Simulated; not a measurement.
Values are calculated unless marked as measured or tabulated.
Es+, configuration [Rn] 5f11 7s1.

Code: a radial shooting solver on a logarithmic mesh with Libxc functionals. Model: scalar-relativistic Kohn-Sham, PBE, spin-polarised, spherical densities, finite nucleus; open shells are filled with parallel spins first (spin-orbit coupling, left out, can overturn this in heavy ions); Fermi nuclear charge, rms radius 5.85 fm (estimated from 0.836 A^(1/3) + 0.57 fm).

Energy parts (hartree):
| part | energy |
|---|---|
| total | -33794.3340 |
| kinetic | 41066.3183 |
| electron-nucleus | -86748.5727 |
| Hartree | 12427.8855 |
| exchange-correlation | -539.9651 |

Orbitals (lengths in bohr, moments of r in powers of bohr; r(90%) holds 90 % of the orbital's charge):
orbital,occ.,eigenvalue (hartree),<1/r>,r(90%),<r^4>
1s up,1,-5107.929,140.8,0.0228,1.312e-07
1s down,1,-5107.929,140.8,0.0228,1.312e-07
2s up,1,-983.2093,33.26,0.0802,0.00001729
2s down,1,-983.2087,33.26,0.0802,0.00001728
2p up,3,-794.1348,26.56,0.0799,0.00001707
2p down,3,-794.1342,26.56,0.0799,0.00001707
3s up,1,-254.1233,12.16,0.195,0.0006077
3s down,1,-254.1085,12.16,0.195,0.0006077
3p up,3,-202.5062,10.31,0.207,0.0007703
3p down,3,-202.4905,10.31,0.207,0.0007702
3d up,5,-162.6288,9.474,0.195,0.0006015
3d down,5,-162.6164,9.474,0.195,0.0006014
4s up,1,-67.57633,5.332,0.406,0.01183
4s down,1,-67.56687,5.331,0.406,0.01183
4p up,3,-50.76265,4.593,0.446,0.01709
4p down,3,-50.75482,4.593,0.446,0.01709
4d up,5,-35.57415,4.144,0.471,0.02104
4d down,5,-35.56534,4.144,0.471,0.02102
4f up,7,-20.11769,3.806,0.476,0.02164
4f down,7,-20.10358,3.806,0.476,0.02161
5s up,1,-15.63743,2.460,0.814,0.1949
5s down,1,-15.59324,2.463,0.814,0.1941
5p up,3,-10.27154,2.093,0.930,0.3301
5p down,3,-10.21501,2.097,0.929,0.3287
5d up,5,-5.10750,1.756,1.10,0.6411
5d down,5,-5.04150,1.759,1.10,0.6398
6s up,1,-2.40249,1.040,1.82,4.798
6s down,1,-2.34305,1.036,1.82,4.873
6p up,3,-1.16954,0.7947,2.37,13.70
6p down,3,-1.12363,0.7897,2.38,13.97
5f up,7,-0.44205,1.177,1.86,6.449
5f down,4,-0.37750,1.169,1.89,7.076
7s up,1,-0.36100,0.3545,5.10,288.6
7s down,0,-0.32445,0.3550,5.07,285.5

The highest occupied level is 7s up at -9.823 eV. Summed over all electrons, <r^2> = 67.87 bohr^2, which gives a Langevin (diamagnetic) susceptibility term of -53.8 x 10^-6 cm^3/mol.

Cost: the run behind this needed 0.25 s on one thread (processor not recorded).
